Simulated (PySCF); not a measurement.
**Correlation energy of Bk⁷¹⁺ (berkelium, charge +71)**

Starting occupation: [Ar] 3d8, 3d3/2 with m_j = -3/2, -1/2, +1/2, +3/2, 3d5/2 with m_j = -1/2, +1/2, +3/2, +5/2. Calculation: PySCF 2.14, in an uncontracted even-tempered set (15 s from 26 bohr⁻², ratio 2.8; 13 p from 34 bohr⁻², ratio 2.8; 8 d from 34 bohr⁻², ratio 2.8; 3 f from 120 bohr⁻², ratio 3); X2C-1e with screened-nucleus spin-orbit coupling, Gaussian nucleus. Frozen: [Ne]; 16 electrons correlated; the 72 highest virtual spinors left out.

MP2 pair energies summed by pair of shells (mhartree):

```
       pair   energy  share (%)
3d3/2-3d5/2  -122.73       21.2
3d5/2-3p3/2   -84.65       14.6
3d3/2-3p3/2   -72.01       12.4
3d3/2-3d3/2   -57.19        9.9
3d5/2-3d5/2   -48.79        8.4
3p3/2-3p3/2   -29.66        5.1
3p1/2-3p3/2   -29.35        5.1
3d5/2-3p1/2   -23.41        4.0
3d3/2-3p1/2   -23.36        4.0
3p3/2-3s1/2   -21.88        3.8
3d3/2-3s1/2   -21.29        3.7
3d5/2-3s1/2   -20.58        3.6
3p1/2-3s1/2   -11.44        2.0
3p1/2-3p1/2    -7.07        1.2
3s1/2-3s1/2    -5.15        0.9
```

Total MP2 correlation energy: -578.56 mhartree.

At this charge the one-electron X2C treatment keeps the bare 1/r₁₂, with no two-electron picture change or Breit term. The effect here is smaller than on the frozen 1s shell.

Run time: the PySCF run behind this needed 2.4 s (wall time) on one thread of Arm Neoverse N1. The host was shared with other jobs, which can slow a run. Work shared with other runs, such as the integrals, isn't counted.
